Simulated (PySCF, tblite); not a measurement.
Isomers of C4H2F2O3. Computed values, GFN2-xTB/tblite, gas phase, harmonic and unscaled. Errors from tens to a few hundred cm⁻¹ against measured bands are possible. One conformer each.

Electronic energies: PBE0/pcSseg-1 single points on the GFN2-xTB geometries (PySCF, gas phase).

```tsv
SMILES	electronic energy, lowest = 0 (kcal/mol)
O=C1C=COC(F)(F)O1	0.0
O=C(O)C1=CC(F)(F)O1	30.0
O=C1OC(=O)C1C(F)F	3.3
O=c1occ(C(F)F)o1	11.0
```

How do GFN2-xTB zero-point energies change the relative energies?

```tsv
SMILES	ZPE (kcal/mol)	of it from modes above 1550 cm⁻¹	electronic (kcal/mol)	with ZPE, lowest = 0 (kcal/mol)	lowest mode (cm⁻¹)	rings
O=C1C=COC(F)(F)O1	37.6	13.9	0.0	0.0	69	1
O=C1OC(=O)C1C(F)F	37.5	13.9	3.3	3.2	46	1
O=c1occ(C(F)F)o1	38.0	13.7	11.0	11.4	28	1
O=C(O)C1=CC(F)(F)O1	37.0	14.4	30.0	29.4	50	1
```

The zero-point energies span 1.0 kcal/mol, from `O=C(O)C1=CC(F)(F)O1` to `O=c1occ(C(F)F)o1`. The order is unchanged.

And how do the electronic energies of GFN2-xTB itself compare?

`O=C1C=COC(F)(F)O1` 2.0; `O=C1OC(=O)C1C(F)F` 21.2; `O=c1occ(C(F)F)o1` 0.0; `O=C(O)C1=CC(F)(F)O1` 40.3 kcal/mol, lowest = 0. Against the energies above, taken from the same isomer `O=C1C=COC(F)(F)O1`, the largest difference is 15.9 kcal/mol.

What do entropy and thermal enthalpy add at 298.15 K and 1 bar (rigid rotor, harmonic oscillator, one conformer each)?

```json
{"SMILES": "O=C1C=COC(F)(F)O1", "point group": "C1", "symmetry number": "1", "S (cal/(mol K))": "85.2", "H − H(0) (kcal/mol)": "5.10", "ZPE + H − H(0) − TS (kcal/mol)": "17.3"}
{"SMILES": "O=C1OC(=O)C1C(F)F", "point group": "C1", "symmetry number": "1", "S (cal/(mol K))": "89.9", "H − H(0) (kcal/mol)": "5.51", "ZPE + H − H(0) − TS (kcal/mol)": "16.2"}
{"SMILES": "O=c1occ(C(F)F)o1", "point group": "Cs", "symmetry number": "1", "S (cal/(mol K))": "88.3", "H − H(0) (kcal/mol)": "5.25", "ZPE + H − H(0) − TS (kcal/mol)": "16.9"}
{"SMILES": "O=C(O)C1=CC(F)(F)O1", "point group": "Cs", "symmetry number": "1", "S (cal/(mol K))": "89.6", "H − H(0) (kcal/mol)": "5.56", "ZPE + H − H(0) − TS (kcal/mol)": "15.9"}
```

Time and hardware: 4 of the runs behind this (PBE0/pcSseg-1 NMR shielding; inputs of 11 atoms) needed 27 to 32 s of wall time each, on one thread (processor not recorded).
